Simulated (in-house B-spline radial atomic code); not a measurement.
Ra is squeezed into an impenetrable sphere of radius R (the orbitals vanish at R). Level of theory: Dirac-Kohn-Sham LDA VWN5, spherical fractional occupations, Fermi nucleus of rms radius 5.7211 fm; calculated with an all-electron radial atomic-structure program (B-spline basis).

Energies in eV above the free atom in [Rn] 7s2:

| R (bohr) | highest level (eV) | [Rn] 7s2 | [Rn] 6d1 7s1 | [Rn] 7s1 7p1 |
| --- | --- | --- | --- | --- |
| 7.98 | -2.45 | 0.8585 | 2.878 | 4.264 |
| 5.79 | 1.2 | 6.063 | 7.124 | 11.99 |
| 4.76 | 7.44 | 17.2 | 15.9 | 26.26 |
| 4.47 | 10.7 | 23.79 | 21.12 | 34.22 |
| 3.84 | 23.1 | 51.27 | 43.22 | 65.8 |
| 2.87 | 77.5 | 206.8 | 174.1 | 233 |
| 2.41 | 146 | 454.1 | 391 | 490.8 |
| 2.3 | 172 | 557.7 | 483.3 | 597.7 |
| 1.62 | 545 | 2466 | 2236 | 2540 |
| 1.57 | 601 | 2802 | 2549 | 2880 |

Does [Rn] 6d1 7s1 fall below [Rn] 7s2 under compression?

Yes, between R = 5.79 and 4.76 bohr the order changes (near 5.33 bohr by linear interpolation).

Does [Rn] 7s1 7p1 fall below [Rn] 7s2 under compression?

No, it stays above over the whole range.

The highest level is first positive in the row R = 5.79 bohr, pushed up by confinement above the zero of the free ion's potential. Each configuration is held fixed and needn't be the lowest in the sphere.

Timing: 31 timed runs behind this needed 0.69 to 1.7 s of wall time each (median 0.77 s), on one thread (processor not recorded).
